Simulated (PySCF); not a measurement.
Several structures and their simulated spectra, in scrambled order.

A. `FC(F)Cc1ccccc1`
B. `[O-][n+]1cccnc1Cl`
C. SMILES O=c1c(F)c(OC(F)F)c1=O

Spectrum 1. ¹H NMR (500 MHz, computed): δ 7.77 (m, 1H). ¹³C{¹H} NMR (computed): δ 201.1 (C), 196.1 (C), 192.2 (C), 187.7 (C), 120.8 (CH).

Spectrum 2. ¹H NMR (500 MHz, computed): δ 7.69 (m, 2H), 7.63 (m, 1H), 7.61 (m, 2H), 5.94 (m, 1H), 3.12 (m, 2H). ¹³C{¹H} NMR (computed): δ 139.3 (C), 135.8 (CH), 134.5 (CH), 133.1 (CH), 124.6 (CH), 47.0 (CH2).

Spectrum 3. ¹H NMR (500 MHz, computed): δ 8.57 (d, 1H), 7.93 (d, 1H), 7.19 (m, 1H). ¹³C{¹H} NMR (computed): δ 161.9 (C), 150.2 (CH), 142.5 (CH), 125.3 (CH).

Method: σ from GIAO-PBE0/pcSseg-1, geometry from GFN2-xTB, in PySCF 2.14 (in vacuum, equivalent nuclei averaged, one conformer, relativity neglected).

Referencing at the same level of theory: ¹H (σref 31.72), ¹³C (σref 186.93) against TMS. Splittings of carbon signals by F and P are missing where no couplings were computed. Where no couplings were computed, multiplicities follow the n + 1 count of equivalent neighbours, and m marks all less simple cases (inequivalent or close neighbours, rings, F or P nearby). Shifts are as computed. Against solution values, carbons near 30 ppm lie about +3 ppm off and those near 130 ppm about +5 ppm; carbons on Cl a further +6 ppm. Of 1211 compounds with measured shifts, 218 miss one by over three times the rms of a fit or turn the order of signals round; such compounds aren't used in these exercises. Carbons bonded to Cl come out too deshielded.

Q: Which spectrum belongs to which compound?

A: 1–C, 2–A, 3–B.

- Spectrum 1 (C): 5 ¹³C signals; δC 120.8 is an sp3 CH bonded to 2 F and O; δH 7.77 is the hydrogen on an sp3 CH bonded to 2 F and O.
- Spectrum 2 (A): 6 ¹³C signals; δC 135.8 is an aromatic CH; δC 134.5 is an aromatic CH.
- Spectrum 3 (B): 4 ¹³C signals; δC 150.2 is an aromatic CH next to a ring nitrogen; δC 142.5 is an aromatic CH next to a ring nitrogen.

Cost: 3 timed runs behind this (PBE0/pcSseg-1 NMR shielding; inputs of 11 to 18 atoms) needed 32 to 62 s of wall time each, on one thread of Arm Neoverse N1 (where recorded). Some hosts were shared, so the times are rough.
